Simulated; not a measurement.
Reactions of CH$_{5}$ISSi (`CS[SiH2]I`).

Gas-phase electronic energies from the program, PBE0-D4/def2-TZVP geometries. CCSD(T)/CBS is the MP2 limit (def2-TZVPP, def2-QZVPP) plus CCSD(T) − MP2 in def2-TZVPP, frozen cores. This one scheme is used for every species, atoms too. Double bonds are as drawn, so ΔE can hold a change between cis and trans. DFT in def2-TZVPP. No spin–orbit coupling; open shells (•) take unrestricted orbitals. Spin–orbit coupling would lower the free atoms: a little for C, S, Si; strongly for I. def2 core potentials past Kr. Bonds to Ge, I, Sn are less sure, by a few kJ/mol each and by 10 to 20 or more in all where they break to atoms, as the def2 sets lack core-valence functions. Scalar relativity is left out up to krypton. One conformer a species, not always the lowest.

| reaction | PBE-D4 (kJ/mol) | ωB97M-V (kJ/mol) | r2SCAN-D4 (kJ/mol) | CCSD(T)/CBS(def2) (kJ/mol) |
| --- | --- | --- | --- | --- |
| `CS[SiH2]I` + NH₃ → `N[SiH2]I` + CH₃SH | 15 | 4 | 8 | 9 |
| `CS[SiH2]I` + H–F → `F[SiH2]I` + CH₃SH | -53 | -69 | -67 | -62 |
| `CS[SiH2]I` + `BO` → `BO[SiH2]SC` + HI | 14 | 0 | 4 | 4 |
| `CS[SiH2]I` + `OO` → `CS[SiH2]O` + `OI` | -179 | -197 | -192 | -203 |
| `CS[SiH2]I` → C• + 5 H• + I• + S• + Si• | 2899 | 2875 | 2882 | 2884 |
| `CS[SiH2]I` + H₂ → `[SiH3]I` + CH₃SH | 53 | 44 | 51 | 48 |
| `CS[SiH2]I` + `N/C=[CH]/[SnH3]` → `N/C=C\[SiH2]I` + `C[S][SnH3]` | -28 | -26 | -29 | -23 |
| `CS[SiH2]I` + H₂O → `O[SiH2]I` + CH₃SH | -19 | -33 | -31 | -26 |
| `CS[SiH2]I` + `O[BH][GeH3]` → `CS[SiH2]BO` + `[GeH3][I]` | 21 | 23 | 22 | 28 |
| `CS[SiH2]I` + `CBO` → `CB(O)[SiH2]I` + CH₃SH | 74 | 83 | 81 | 83 |

Largest T1 diagnostic: 0.014, for `BO`.

Wall-clock times of runs on species here (2 to 12 atoms): PBE-D4/def2-TZVPP single point (24 runs), 0.1 to 12 s each; B97M-V/def2-TZVPP single point (19 runs), 0.15 to 24 s each; CCSD(T)/def2-QZVPP single point (9 runs), 0.15 to 37 s each; MP2/def2-QZVPP single point (15 runs), 5.5 to 47 s each. They ran on 2 to 4 threads of various AMD EPYC, Arm Neoverse and Intel Xeon processors (where recorded). Some hosts were shared, and the program was a development build.
